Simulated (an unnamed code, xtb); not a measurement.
PBE-D3(BJ) against CCSD(T) for [SH2]+, multiplicity 2. Each level is taken at its own relaxed geometries (xtb for GFN1-xTB; the unnamed code for the rest; where no basis is named, def2-TZVP; correlated levels with the program's default frozen cores; DFT functionals carry a dispersion term only where D3 is named; B3LYP without a tag has the VWN-RPA local term).

The structure compared is the lowest at CCSD(T) among those that both levels reach and that pass the checks made (modes over 15 cm⁻¹, clear bonding, no singlet with degenerate open orbitals and, where defined, T1 under 0.022 for singlets or 0.03 for open shells and <S²> within 0.1 of the pure value). Its geometry at PBE-D3(BJ):

```xyz
3

S      0.0000     0.0000    -0.6352
H      0.9921     0.0000     0.3176
H     -0.9921     0.0000     0.3176
```
Charge +1, spin multiplicity 2.

```tsv
quantity	GFN1-xTB	B3LYP/6-31G*	HF/6-31G*	PBE-D3(BJ)	PBE0-D3(BJ)	MP2	CCSD(T)
mean S–H bond (Å)	1.338	1.364	1.334	1.376	1.363	1.355	___
highest mode (cm⁻¹)	2553	2629	2888	2501	2598	2662	___
harmonic zero-point energy (kcal/mol)	8.74	9.26	10.17	8.78	9.11	9.34	___
```

Problem. Estimate the withheld CCSD(T) values from the levels shown.

Solution. 
- mean S–H bond (Å), CCSD(T): 1.361
- highest mode (cm⁻¹), CCSD(T): 2599
- harmonic zero-point energy (kcal/mol), CCSD(T): 9.14

PBE-D3(BJ) − CCSD(T): mean S–H bond (Å) +0.014; highest mode (cm⁻¹) -97; harmonic zero-point energy (kcal/mol) -0.36.

The ab initio and DFT runs are unrestricted. Only some starts were tried; other isomers or loose complexes may lie lower. Modes are matched by rank, not by symmetry. 

CCSD(T) is a level with limits of its own, so these are differences from it and not errors. Differences are taken before rounding.
Like structures have the same bonds, angles within 12° and torsions within 30°; open shells and d-metal species must also agree within 0.045 Å and 12 % in the top mode, and such a diatomic may not be both longer by over 0.015 Å and stiffer by over 3 % at one level, to screen out the grossest mismatches of electronic state.
GFN1-xTB: This xTB method has no spin polarisation; the multiplicity only sets the occupations.
Bonds are judged by distance (1.2 times the sum of covalent radii, 1.32 for bridging hydrogen, 1.5 where pieces are held stiffly; atoms across a flat four-ring of two O, N, S or halogen bridges, and doubly bridged s-block atoms, are not joined).
